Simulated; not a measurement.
Reactions of `C[SiH2]O[SiH2]Cl`.

Calculated with an electronic-structure code (gas phase, PBE0-D4/def2-TZVP geometries, no zero-point term in ΔE). CCSD(T)/CBS adds triple-zeta CCSD(T) − MP2 to the extrapolated MP2 energy (def2 sets, frozen cores). This one scheme is used for every species, atoms too. Functionals use def2-TZVPP. Open shells (•) are unrestricted, without spin–orbit coupling. Spin–orbit coupling would lower the free atoms: a little for C, Cl, O, Si. Each species was taken in one conformer, which may not be the lowest.

| reaction | MP2/CBS(def2) (eV) | ωB97X-V (eV) | ωB97M-V (eV) | PBE0-D4 (eV) |
| --- | --- | --- | --- | --- |
| `C[SiH2]O[SiH2]Cl` → `O[SiH2]C([SiH3])Cl` | 3.07 | 2.98 | 3.00 | 2.92 |
| `C[SiH2]O[SiH2]Cl` + `NBO` → `NBO[SiH2]Cl` + `C[SiH2]O` | 0.21 | 0.21 | 0.21 | 0.22 |
| `C[SiH2]O[SiH2]Cl` + H–F → `C[SiH2]O[SiH2]F` + HCl | -0.39 | -0.47 | -0.46 | -0.38 |
| `C[SiH2]O[SiH2]Cl` → `CO[SiH2]Cl` + `[SiH2]` | 4.90 | 4.63 | 4.53 | 4.63 |
| `C[SiH2]O[SiH2]Cl` + H₂ → `[SiH3]Cl` + `C[SiH2]O` | 1.19 | 1.07 | 1.09 | 1.03 |
| `C[SiH2]O[SiH2]Cl` + NH₃ → `C[SiH2]O[SiH2]N` + HCl | 0.50 | 0.47 | 0.46 | 0.49 |
| `C[SiH2]O[SiH2]Cl` + `C=NC[SiH3]` → `C=N[SiH2]C` + `[SiH3]CO[SiH2]Cl` | 1.32 | 1.21 | 1.22 | 1.23 |
| `C[SiH2]O[SiH2]Cl` → `C[Si](O)([SiH3])Cl` | 1.18 | 1.07 | 1.12 | 0.92 |
| `C[SiH2]O[SiH2]Cl` → C• + Cl• + 7 H• + O• + 2 Si• | 45.01 | 44.57 | 44.50 | 43.93 |
| `C[SiH2]O[SiH2]Cl` → `[SiH3]CO[SiH2]Cl` | 2.45 | 2.26 | 2.31 | 2.26 |

Give the CCSD(T)/CBS values in the same order. (Best estimate.)

The program gave: 3.00, 0.21, -0.44, 4.61, 1.11, 0.47, 1.27, 1.11, 44.50, 2.35 eV.

Largest T1 diagnostic: 0.014, for `[SiH2]`.

Wall-clock times of runs on species here (2 to 14 atoms): PBE0-D4/def2-TZVPP single point (18 runs), 0.05 to 7.5 s each; B97M-V/def2-TZVPP single point (15 runs), 0.15 to 20 s each; PBE0-D4/def2-TZVP relaxation (18 runs), 0.15 s to 4 min each; PBE0-D4/def2-TZVP vibrational analysis (15 runs), 0.15 s to 5.6 min each. They ran on 2 to 4 threads of various AMD EPYC, Arm Neoverse and Intel Xeon processors (where recorded). Some hosts were shared, so the times are rough. The program was a development build.
